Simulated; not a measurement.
Consider the cleavage of the Sn–Ge bond: `[NH2][GeH2][SnH3]` + `CC(=O)O` → `CC(=O)[O][SnH3]` + `[NH2][GeH3]`.

Calculated with an electronic-structure code (gas phase, PBE0-D4/def2-TZVP geometries, no zero-point term in ΔE). CBS: MP2 limit from def2 TZ/QZ plus the TZ coupled-cluster correction, frozen cores. DFT in def2-TZVPP. Elements past krypton have def2 core potentials. For Ge, Sn outer-core shells are correlated without core-valence functions, which leaves a few kJ/mol of doubt a bond. Scalar relativity is left out up to krypton. Each species was taken in one conformer, which may not be the lowest. Close contacts that the SMILES don't draw, and that count in the energies: Sn···O 2.65 Å in `CC(=O)[O][SnH3]`.

| species | PBE0-D4 energy (Eh) |
| --- | --- |
| `[NH2][GeH2][SnH3]` | -2349.96473 |
| `CC(=O)O` | -228.93656 |
| `CC(=O)[O][SnH3]` | -444.44117 |
| `[NH2][GeH3]` | -2134.45680 |

**Question.** Work out ΔE.

**Answer.** ΔE = (-444.44117) + (-2134.45680) − (-2349.96473) − (-228.93656) = 0.00332 Eh = +2.1 kcal/mol. CCSD(T)/CBS gives -1.2 kcal/mol.

**Question.** What do rigid-rotor, harmonic-oscillator terms from PBE0-D4/def2-TZVP frequencies (298.15 K, 1 bar) make of the CCSD(T)/CBS value? (Best estimate.)

**Answer.** The calculation gave: ΔZPE = -1.9 kcal/mol, ΔH = -3.2 kcal/mol, ΔS = -14 J/(mol·K), ΔG = -2.2 kcal/mol.

Largest T1 diagnostic among the species: 0.016.

Leaving LDA and LC-ωPBE aside and taking each functional with its dispersion term where it has one, the values, not all of them listed here, spread over 6.8 kcal/mol, from B97M-V to HSE06-D4. From r2SCAN to r2SCAN0 (25 % exact exchange), in def2-TZVPP and without D4, ΔE moves by +1.4 kcal/mol.

Wall-clock times of runs on species here (7 to 11 atoms): HSE06-D4/def2-TZVPP single point, 1.6 s on 2 threads; LC-wPBE/def2-TZVPP single point (2 runs), 2.2 to 2.5 s each on 4 threads; PBE0-D4/def2-TZVP relaxation (4 runs), 9 to 70 s each on 2 to 4 threads; CCSD(T)/def2-TZVPP single point (4 runs), 15 s to 4.5 min each on 2 to 4 threads. The processor was Arm Neoverse V2 (where recorded). Some hosts were shared, and the program was a development build.
